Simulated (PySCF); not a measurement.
Spectra and structures to be paired. Method used: PySCF, TDDFT CAM-B3LYP/def2-SVPD, vertical, gas phase, core orbitals frozen in the response. Geometries: GFN2-xTB; one conformer of each isolated species. Triplets are in the Tamm–Dancoff approximation.

A. `C#C[C@@H](CF)C(N)=O`
B. `N#C/C=C/[SiH2]O`
C. `O=CN[C@@H]1C=C[C@H]1F`
D. `C=C(C)F`
E. `c1cc(C#N)pc(c1)F`

Lowest singlet levels (six at most, fewer where fewer were computed) with oscillator strengths:

1. 216 nm (f 0.002); 196 nm (f 0.024); 178 nm (f 0.017); 175 nm (f 0.111); 172 nm (f 0.157); 168 nm (f 0.071); T1 4.40 eV
2. 277 nm (f 0.039); 253 nm (f 0.090); 243 nm (f 0.015); 216 nm (f 0.408); 207 nm (f 0.003); 200 nm (f 0.001); T1 2.95 eV
3. 176 nm (f 0.017); 164 nm (f 0.414); 152 nm (f 0.019); 147 nm (f 0.005); 143 nm (f 0.010); 136 nm (f 0.000); T1 4.51 eV
4. 205 nm (f 0.137); 203 nm (f 0.343); 192 nm (f 0.002); 174 nm (f 0.002); 167 nm (f 0.012); 165 nm (f 0.013); T1 3.62 eV
5. 215 nm (f 0.001); 189 nm (f 0.001); 181 nm (f 0.003); 179 nm (f 0.006); 169 nm (f 0.005); 164 nm (f 0.073); T1 5.28 eV

Question: Which spectrum belongs to which structure?

Answer: 1 = C, 2 = E, 3 = D, 4 = B, 5 = A.
- A: S1 at 5.76 eV, HOMO→LUMO+1 (35%), HOMO→LUMO (34%), HOMO→LUMO+4 (8%); Löwdin shares by element: HOMO oxygen 44%, carbon 36% or more (atoms not listed hold the other 20%); LUMO carbon 42% or more, hydrogen 11% or more (atoms not listed hold the other 47%); HOMO -9.13 and LUMO 0.98 eV.
- B: S1 at 6.05 eV, HOMO-1→LUMO (56%), HOMO→LUMO (29%); Löwdin shares by element: HOMO carbon 64%, nitrogen 21%; LUMO carbon 67%, nitrogen 13% (atoms not listed hold the other 20%); HOMO -9.69 and LUMO -0.89 eV.
- C: S1 at 5.74 eV, HOMO-1→LUMO+2 (35%), HOMO→LUMO+2 (33%), HOMO-2→LUMO+2 (8%); Löwdin shares by element: HOMO oxygen 38%, nitrogen 22%, carbon 17% or more (atoms not listed hold the other 23%); LUMO carbon 66% or more, hydrogen 7% or more (atoms not listed hold the other 27%); HOMO -9.11 and LUMO 0.40 eV.
- D: S1 at 7.04 eV, HOMO→LUMO (92%); Löwdin shares by element: HOMO carbon 77%, fluorine 12%; LUMO carbon 59%, hydrogen 12% or more (atoms not listed hold the other 29%); HOMO -8.82 and LUMO 1.35 eV; point group Cs, 1 of its 6 listed states under f = 0.0005.
- E: S1 at 4.48 eV, HOMO→LUMO (45%), HOMO-1→LUMO (30%), HOMO→LUMO+1 (15%); Löwdin shares by element: HOMO carbon 43% or more, phosphorus 30% (atoms not listed hold the other 26%); LUMO carbon 39% or more, phosphorus 31% (atoms not listed hold the other 30%); HOMO -9.06 and LUMO -1.71 eV; point group Cs.
A and C have S1 within 0.02 eV of each other; their strongest listed levels stand at 7.56 eV (f 0.073) and 7.21 eV (f 0.157).

Run times: 5 timed runs behind this (TDDFT CAM-B3LYP/def2-SVPD; inputs of 9 to 14 atoms) needed 8.5 s to 1.7 min of wall time each (median 72 s), on one thread of various Arm Neoverse and Intel Xeon processors (where recorded). Some hosts were shared with other jobs.
